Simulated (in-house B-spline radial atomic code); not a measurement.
Successive ionisation energies of tennessine; each step leads to the configuration of the next row (after the last: [Kr] 4d10 4f3). Dirac energy differences include first-order Breit, QED and recoil terms. NIST's values go from ground level to ground level; the uncertainty of those that are theory runs from under 0.1 % in few-electron ions to several per cent in heavy many-electron ones. Computed with a radial B-spline atomic code at the basis-set limit: Dirac-Hartree-Fock, average of the configuration, finite nuclei.

For ions that NIST doesn't list, the configuration is carried over from the isoelectronic series.

| ion | configuration | ionisation energy (eV) | highest orbital | largest mean radius (bohr) |
| --- | --- | --- | --- | --- |
| Ts60+ | [Kr] 4d10 4f11 | 3902.9 | 4f7/2 | 0.24235 |
| Ts61+ | [Kr] 4d10 4f10 | ? | ? | ? |
| Ts62+ | [Kr] 4d10 4f9 | 4108.1 | 4f7/2 | 0.24055 |
| Ts63+ | [Kr] 4d10 4f8 | 4212.2 | 4f7/2 | 0.23965 |
| Ts64+ | [Kr] 4d10 4f7 | ? | ? | ? |
| Ts65+ | [Kr] 4d10 4f6 | 4423.5 | 4f7/2 | 0.23786 |
| Ts66+ | [Kr] 4d10 4f5 | 4530.6 | 4f7/2 | 0.23696 |
| Ts67+ | [Kr] 4d10 4f4 | 4638.8 | 4f7/2 | 0.23607 |

**Question.** Fill in the row of Ts61+.

**Answer.** ionisation energy (eV): 4005.0; highest orbital: 4f7/2; largest mean radius (bohr): 0.24145.

**Question.** Fill in the row of Ts64+.

**Answer.** ionisation energy (eV): 4317.3; highest orbital: 4f7/2; largest mean radius (bohr): 0.23875.

Timing: 9 timed runs behind this needed 0.51 to 1.2 s of wall time each (median 0.73 s), on one thread (processor not recorded).
